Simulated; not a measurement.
Reactions of `CNNC`.

Computed with an electronic-structure code on PBE0-D4/def2-TZVP structures; ΔE is electronic, products minus reactants. CBS: MP2 limit from def2 TZ/QZ plus the TZ coupled-cluster correction, frozen cores. DFT in def2-TZVPP. B3LYP here is the variant with VWN-RPA as its local correlation; programs differ in this. Elements past krypton have def2 core potentials. For Br, Sn, Zr outer-core shells are correlated without core-valence functions, which leaves a few kJ/mol of doubt a bond. Scalar relativity is left out up to krypton. Each species was taken in one conformer, which may not be the lowest.

```json
{"reaction": "`CNNC` + `C=C(O)Br` → `C=C(Br)OC` + `CNN`", "PBE-D4 (kcal/mol)": "3.5", "MP2/CBS(def2) (kcal/mol)": "3.7", "B3LYP-D4 (kcal/mol)": "2.5", "PBE0-D4 (kcal/mol)": "4.0", "CCSD(T)/CBS(def2) (kcal/mol)": "3.2"}
{"reaction": "`CNNC` + `[OH][Zr]([OH])([OH])[SH]` → `C[O][Zr]([OH])([OH])[SH]` + `CNN`", "PBE-D4 (kcal/mol)": "4.1", "MP2/CBS(def2) (kcal/mol)": "5.2", "B3LYP-D4 (kcal/mol)": "3.4", "PBE0-D4 (kcal/mol)": "4.4", "CCSD(T)/CBS(def2) (kcal/mol)": "4.5"}
{"reaction": "`CNNC` + `C[O][Sn]([OH])([O]C)[O]C` → `C[O][Sn]([O]C)([O]C)[O]C` + `CNN`", "PBE-D4 (kcal/mol)": "8.2", "MP2/CBS(def2) (kcal/mol)": "9.3", "B3LYP-D4 (kcal/mol)": "7.4", "PBE0-D4 (kcal/mol)": "8.6", "CCSD(T)/CBS(def2) (kcal/mol)": "8.4"}
{"reaction": "`CNNC` + `O[Si](F)(Cl)Cl` → `CO[Si](F)(Cl)Cl` + `CNN`", "PBE-D4 (kcal/mol)": "6.5", "MP2/CBS(def2) (kcal/mol)": "7.1", "B3LYP-D4 (kcal/mol)": "5.1", "PBE0-D4 (kcal/mol)": "6.5", "CCSD(T)/CBS(def2) (kcal/mol)": "6.3"}
```

Largest T1 diagnostic: 0.017, for `[OH][Zr]([OH])([OH])[SH]`.

Wall-clock times of runs on species here (6 to 21 atoms): PBE-D4/def2-TZVPP single point (10 runs), 1.1 to 8.5 s each on 2 to 4 threads, plus one NVIDIA H100 GPU for 2 of the runs; PBE0-D4/def2-TZVP vibrational analysis (7 runs), 50 s to 3.4 min each on 2 to 4 threads, plus one NVIDIA H100 GPU for one of the runs. They ran on various AMD EPYC, Arm Neoverse and Intel Xeon processors (where recorded). Some hosts and some GPUs were shared, and the program was a development build.
